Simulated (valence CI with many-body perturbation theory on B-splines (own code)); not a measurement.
# Mt38+: key properties

Level of theory: configuration interaction combined with many-body perturbation theory (CI+MBPT): three valence electrons over a frozen Dirac-Fock core [Xe] 4f14, a basis of 7 s, 7 p, 8 d, 6 f, 4 g, 1 h functions for each j, with the one-electron correlation potential Σ1, the two-electron term Σ2, the three-electron term Σ3, Breit, model QED; selected CI, second order for the rest, scaled by the run's own slope (own B-spline code, finite nucleus).

No measured spectrum was set against this ion. As an estimate, large intervals hold to a few tenths of a per cent, small ones and those within an open d or f shell to about a per cent. The list stops below the first excitations out of the core.

Levels are named by their leading jj configuration (3d3/2^4 stands for four electrons in 3d with j = 3/2), which in mixed levels can hold well under half, so a name can repeat and another be missing.

Rates and lifetimes use the calculated energies. Strong lines usually hold to 10 to 20 %, long lifetimes can be off by a factor of two.

Q: What is the ground level?

A: (5d3/2^3) J=3/2, composition 42 % 5d3 2D + 40 % 5d3 4F + 12 % 5d3 2P, g = 0.751.

Q: What is the ionisation energy?

A: 1354 eV; NIST lists 1352 ± 4 eV (theoretical).

Q: Name the longest-lived excited levels whose lifetime is computed, and their main decay.

A: (5d3/2^2 5d5/2) J=9/2 at 281340 cm⁻¹ lives 8960 s, mostly by E2 to (5d3/2^2 5d5/2) J=5/2.

Q: How well does LS coupling describe the low levels?

A: Among the lowest 19 levels the leading LS term, summed over configurations, holds 57 % on average. For single configurations the figures are 57 % in LS and 99 % in jj coupling. Terms mix most in the J = 3/2 level at 267380 cm⁻¹, where the leading one holds 38 %.

Timing: the calculation behind this needed 56 s (wall time) on one thread of Intel Xeon at 2.3 GHz. The host was shared with other jobs, which can slow a run.
